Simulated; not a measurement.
Correlation energies from several functionals, in hartree. Species: C2+ [He] 2s2; Rh4+ [Kr] 4d5; Hf4+ [Xe] 4f14; Fr+ [Rn]. Calculated with a radial shooting solver on a logarithmic mesh with Libxc functionals: non-relativistic Kohn-Sham, PBE, spin-polarised, spherical densities, point nucleus. Every spin shell is full or empty, so the densities are truly spherical. Functionals are evaluated on that one density, not self-consistently.

functional        C2+     Rh4+     Hf4+      Fr+
PW92         -0.27400  -3.9656  -7.1723  -9.0607
Chachiyo     -0.26815  -3.9082  -7.0933  -8.9643
PBEsol       -0.11808  -2.4511  -4.6649  -5.9942
LYP          -0.11461  -2.0686  -3.7321  -4.6951
PW91         -0.10874  -2.3433  -4.4735  -5.7486
OP (B88)     -0.12166  -2.0069  -3.6659  -4.6090
TPSS        -0.097704  -2.1607  -4.1586  -5.3592
revTPSS      -0.10271  -2.1854  -4.1926  -5.4037
B95          -0.11658  -2.6372  -5.1871  -6.6693

Run times: 4 timed runs behind this needed 0.13 to 0.54 s of wall time each, on one thread (processor not recorded).
